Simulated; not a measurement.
Consider the cleavage of the Zn–Si bond: `[BH2][Zn][SiH3]` + H–F → `[BH2][Zn][F]` + SiH₄.

Isolated molecules relaxed with PBE0-D4/def2-TZVP; ΔE leaves out vibrations. CCSD(T)/CBS adds triple-zeta CCSD(T) − MP2 to the extrapolated MP2 energy (def2 sets, frozen cores). This one scheme is used for every species. Scalar relativity is left out up to krypton.

| species | CCSD(T)/CBS(def2) energy (Eh) |
| --- | --- |
| `[BH2][Zn][SiH3]` | -2095.19770 |
| H–F | -100.39570 |
| `[BH2][Zn][F]` | -1904.16040 |
| SiH₄ | -291.46306 |

**Question.** Work out ΔE.

**Answer.** ΔE = (-1904.16040) + (-291.46306) − (-2095.19770) − (-100.39570) = -0.03006 Eh = -0.82 eV.

Largest T1 diagnostic among the species: 0.016.

From PBE to PBE0 (25 % exact exchange), in def2-TZVPP and without D4, ΔE moves by +0.05 eV. In def2-TZVPP, CCSD(T) changes the Hartree–Fock value by +0.19 eV (the triples alone add +0.02 eV) and MP2 by +0.14 eV. The D4 term adds +0.04 eV with B3LYP and +0.02 eV with PBE0; it sums over pairs of atoms, weighted by their polarisabilities, and B3LYP, whose exchange is more repulsive, gets the larger term.

B3LYP here is the variant with VWN-RPA as its local correlation; programs differ in this.

Wall-clock times of runs on species here (2 to 8 atoms): CCSD(T)/def2-TZVPP single point (2 runs), 0.25 to 1 s each; PBE0-D4/def2-TZVP vibrational analysis (4 runs), 1.2 s to 1.9 min each. They ran on 2 threads of Arm Neoverse V1 or Arm Neoverse V2 (where recorded). Some hosts were shared, and the program was a development build.
